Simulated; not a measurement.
C₁₀H₁₀Ru²⁺, that is [RuCp2]+ with one electron fewer. Total charge 2; triplet. Geometry r2SCAN-D4/def2-SVP, that of the charge +1 doublet; atoms count from 1.

Cartesian coordinates in Å:
```
Ru -0.0002 -0.0003 0.0000
C 0.1616 -1.5358 -1.6164
C 1.3996 -0.8278 -1.5791
C 1.1263 0.5444 -1.8558
C -0.2856 0.6938 -2.0665
C -0.8868 -0.6021 -1.9179
H 0.0361 -2.6045 -1.4325
H 2.3787 -1.2567 -1.3620
H 1.8671 1.3458 -1.8838
H -0.8047 1.6163 -2.3294
H -1.9435 -0.8381 -2.0489
C -1.4207 0.7788 1.5829
C -0.2122 1.5385 1.5951
C 0.8766 0.6519 1.9015
C 0.3298 -0.6644 2.0762
C -1.0879 -0.5755 1.8796
H -2.4192 1.1631 1.3704
H -0.1334 2.6093 1.3987
H 1.9241 0.9322 2.0196
H 0.8883 -1.5619 2.3446
H -1.7938 -1.4072 1.9236
```

In the def2 sets Ru takes a core potential; there is no spin–orbit coupling.

(1) Estimate the Mulliken populations from the PBE0/def2-TZVP orbitals of the program.

(2) Where does the spin sit?

(3) And the Mayer bond orders between bonded heavy atoms (over 0.3)?

Results:

(1) 
```json
{"atom": "Ru1", "charge (e)": "0.52", "spin (α − β)": "2.23", "d electrons": "6.20"}
{"atom": "C2", "charge (e)": "-0.09", "spin (α − β)": "-0.03", "d electrons": "–"}
{"atom": "C3", "charge (e)": "-0.06", "spin (α − β)": "-0.01", "d electrons": "–"}
{"atom": "C4", "charge (e)": "-0.09", "spin (α − β)": "-0.03", "d electrons": "–"}
{"atom": "C5", "charge (e)": "-0.11", "spin (α − β)": "-0.03", "d electrons": "–"}
{"atom": "C6", "charge (e)": "-0.11", "spin (α − β)": "-0.04", "d electrons": "–"}
{"atom": "H7", "charge (e)": "0.24", "spin (α − β)": "0.00", "d electrons": "–"}
{"atom": "H8", "charge (e)": "0.24", "spin (α − β)": "0.00", "d electrons": "–"}
{"atom": "H9", "charge (e)": "0.24", "spin (α − β)": "0.00", "d electrons": "–"}
{"atom": "H10", "charge (e)": "0.24", "spin (α − β)": "0.01", "d electrons": "–"}
{"atom": "H11", "charge (e)": "0.24", "spin (α − β)": "0.01", "d electrons": "–"}
{"atom": "C12", "charge (e)": "-0.06", "spin (α − β)": "-0.01", "d electrons": "–"}
{"atom": "C13", "charge (e)": "-0.09", "spin (α − β)": "-0.03", "d electrons": "–"}
{"atom": "C14", "charge (e)": "-0.11", "spin (α − β)": "-0.04", "d electrons": "–"}
{"atom": "C15", "charge (e)": "-0.10", "spin (α − β)": "-0.03", "d electrons": "–"}
{"atom": "C16", "charge (e)": "-0.08", "spin (α − β)": "-0.02", "d electrons": "–"}
{"atom": "H17", "charge (e)": "0.24", "spin (α − β)": "0.00", "d electrons": "–"}
{"atom": "H18", "charge (e)": "0.24", "spin (α − β)": "0.00", "d electrons": "–"}
{"atom": "H19", "charge (e)": "0.24", "spin (α − β)": "0.01", "d electrons": "–"}
{"atom": "H20", "charge (e)": "0.24", "spin (α − β)": "0.01", "d electrons": "–"}
{"atom": "H21", "charge (e)": "0.24", "spin (α − β)": "0.00", "d electrons": "–"}
```
Mulliken values and Mayer orders depend strongly on the basis.

(2) Summed by element: Ru 2.23, C -0.27, H 0.05, of 2 unpaired in all. Largest on single atoms: Ru1 2.23, C6 -0.04, C14 -0.04.

(3) Ru1–C2 0.44 (2.24 Å); Ru1–C3 0.41 (2.27 Å); Ru1–C4 0.44 (2.24 Å); Ru1–C5 0.47 (2.20 Å); Ru1–C6 0.47 (2.20 Å); Ru1–C12 0.41 (2.27 Å); Ru1–C13 0.45 (2.23 Å); Ru1–C14 0.47 (2.19 Å); Ru1–C15 0.46 (2.20 Å); Ru1–C16 0.43 (2.25 Å); C2–C3 1.16 (1.43 Å); C2–C6 1.15 (1.44 Å); C3–C4 1.16 (1.43 Å); C4–C5 1.15 (1.44 Å); C5–C6 1.14 (1.44 Å); C12–C13 1.16 (1.43 Å); C12–C16 1.16 (1.43 Å); C13–C14 1.14 (1.44 Å); C14–C15 1.14 (1.44 Å); C15–C16 1.15 (1.43 Å).
